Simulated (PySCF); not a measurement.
Species: C₅H₁₀OSi.
Structure used (GFN2-xTB), in Å, numbered top down from 1:
```xyz
17
C5H10OSi angstrom
C     -2.6738   -0.8780   -0.3083
C     -2.0461    0.1664    0.1964
C     -0.9780    0.9416   -0.5191
O      0.1524    1.1977    0.2832
C      0.8825    0.0435    0.5947
C      2.3356    0.3088    0.9721
Si     2.1482   -0.6172   -0.6572
H     -2.4493   -1.2503   -1.2948
H     -3.4474   -1.3954    0.2331
H     -2.2734    0.5304    1.1896
H     -1.3652    1.9310   -0.7885
H     -0.6742    0.4093   -1.4357
H      0.3308   -0.6429    1.2385
H      2.6062    1.3548    0.9569
H      2.6897   -0.1865    1.8650
H      2.4125   -2.0434   -0.6599
H      2.3424    0.1422   -1.8759
```

Definitions: NICS(0) = −σiso at the ring centroid; NICS(1) = −σiso and NICS(1)zz = −σzz at ±1 Å along the ring normal z. Level: GIAO PBE0/pcSseg-1 (PySCF, non-relativistic, gas phase) on the GFN2-xTB geometry, one conformer.

Ring bond lengths (Å), with Mayer bond orders in brackets: C5–C6 1.525 (0.91), C6–Si7 1.883 (0.95), Si7–C5 1.899 (0.92).

Question: Give the NICS values of each ring in ppm.

Answer: 
```
     ring                                              type  NICS(0)  NICS(1), two faces  NICS(1)zz, two faces  rms pucker (Å)  centre to ring atoms, mean (Å)
C5–C6–Si7  3-membered ring with Si; formal bonds all single    -25.4         -9.4 / -6.7         -18.8 / -11.8            0.00                            1.02
```

Question: What do they say, and how far can they be read as aromaticity?

Answer: 
- C5–C6–Si7: mean NICS(1)zz -15.3 ppm, shielded. C5, C6, Si7 have four or more neighbours, so the value isn't read as a sign of a π ring current. The two faces differ by 7.0 ppm, so no symmetry operation interchanges them. NICS(0) lies 17 ppm below the mean NICS(1).

Question: What field does 1 T along the ring normal induce along that normal at the first NICS(1) probe listed for ring C5–C6–Si7, 1 Å off the ring?

Answer: NICSzz × B0 = -18.8 ppm × 1 T = -19 μT, against the applied field.

Question: List the ring angles and the Hirshfeld charges of the ring atoms.

Answer: 
- C5–C6–Si7: C5 65.7° (-0.045 e), C6 66.8° (-0.173 e), Si7 47.5° (+0.279 e); sum 180.0° against 180° for a flat convex ring.

Hardware: one thread of an Arm Neoverse N1, no GPU, on a shared host. Cost: 54 s wall (grids of density and orbitals included), 0.87 GiB resident at most. This is the whole shielding run at PBE0/pcSseg-1, SCF included.
